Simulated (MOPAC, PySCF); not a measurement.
C4H12BIN2, SMILES `CN(C)B(I)N(C)C` (C–N–B–I torsion 150°, I–B–N–C torsion -24°), neutral singlet in the gas phase. 

Z-matrix (Å, degrees):
```
B
N 1 1.4163
N 1 1.4163 2 124.45
C 3 1.4504 1 125.76 2 155.98
H 4 1.0958 3 110.94 1 -7.71
H 4 1.1059 5 108.26 3 121.39
H 4 1.1066 5 108.19 6 116.17
C 2 1.4504 1 125.77 3 155.99
H 8 1.0958 2 110.94 1 -7.76
H 8 1.1059 9 108.26 2 121.39
H 8 1.1066 9 108.19 10 116.17
C 3 1.4540 1 121.39 2 -30.10
H 12 1.0964 3 110.92 1 -6.54
H 12 1.1055 13 107.69 3 120.28
H 12 1.1068 13 108.51 14 115.70
C 2 1.4540 1 121.39 3 -30.11
H 16 1.0964 2 110.91 1 -6.55
H 16 1.1055 17 107.69 2 120.27
H 16 1.1068 17 108.51 18 115.70
I 1 2.2279 2 117.78 8 -23.99
```
Charge 0, multiplicity 1.

All levels are single points at this geometry (B3LYP-D3(BJ)/def2-SVP); Pople sets use spherical d functions. Orbital energies aren't observables, and empty levels follow the basis.

M06-2X/6-31G* (LANL2DZ on I) in PySCF gives dipole (D) = 3.69.

Estimate the dipole (D) from each of these levels: ωB97X-D3(BJ)/def2-TZVP in PySCF; B3LYP/6-311+G** (LANL2DZ on I) in PySCF; B3LYP/LANL2DZ in PySCF; PM3 in MOPAC; PM7 in MOPAC.


| level | dipole (D) |
|---|---|
| ωB97X-D3(BJ)/def2-TZVP in PySCF | 3.33 |
| B3LYP/6-311+G** (LANL2DZ on I) in PySCF | 3.38 |
| B3LYP/LANL2DZ in PySCF | 3.90 |
| PM3 in MOPAC | 5.04 |
| PM7 in MOPAC | 5.68 |
